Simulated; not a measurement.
Input (RPA@PBE/def2-QZVPP): A basis named .json is the Basis Set Exchange file of that set.

Input:
```yaml
crystal:
  periodic: [false, false, false]
  atoms:
    - {symbol: Si, position_ang: [-1.50778772, 0.13774757, 0.35054881]}
    - {symbol: As, position_ang: [0.78599117, -0.10273817, -0.21715900]}
    - {symbol: H, position_ang: [-2.31214413, -0.74463328, -0.52616254]}
    - {symbol: H, position_ang: [-1.95116584, 1.54029198, 0.15906993]}
    - {symbol: H, position_ang: [-1.74116208, -0.24603510, 1.76427665]}
    - {symbol: H, position_ang: [1.17579141, 0.91227013, 0.86137954]}
basis:
  gaussian:
    orbitals: def2-QZVPP.json
hamiltonian:
  xc: pbe
magnetization: {spin_polarized: true, initial_magnetization: 1}
correlation: {method: rpa, electrons: outside_noble_gas}
```

End of the output:

```
WARN dft: RAYON_NUM_THREADS=1 ignored (pool sized by the plan → 1); use --threads N
Functional definition: PBE
integrals: 0.96 GiB planned
1693 factors; integrals over basis functions are off by at most 9.9e-4 eV
mean field: 1.70 GiB planned
mean field evaluation 1: about -68770.3027 eV, gradient 1.7e1 eV
mean field evaluation 2: about -68770.2953 eV, gradient 1.7e1 eV
mean field evaluation 4: about -68771.7209 eV, gradient 4.8e0 eV
mean field evaluation 8: about -68771.8385 eV, gradient 7.4e-2 eV
mean field evaluation 16: about -68771.8385 eV, gradient 5.4e-5 eV
mean field -68771.83849218 eV, -2527.3184493612 hartree, gradient 3.4e-6 eV, S^2 0.753504; 0 other end points of the search recorded, 0 dependent functions left out
19 core orbitals not correlated
reference -68721.49478409 eV, -2525.4683522130 hartree; 7, 6 occupied and 253, 254 virtual orbitals, 1693 factors
Total energy: -68736.33531545 eV, -2526.0137316814 hartree
```
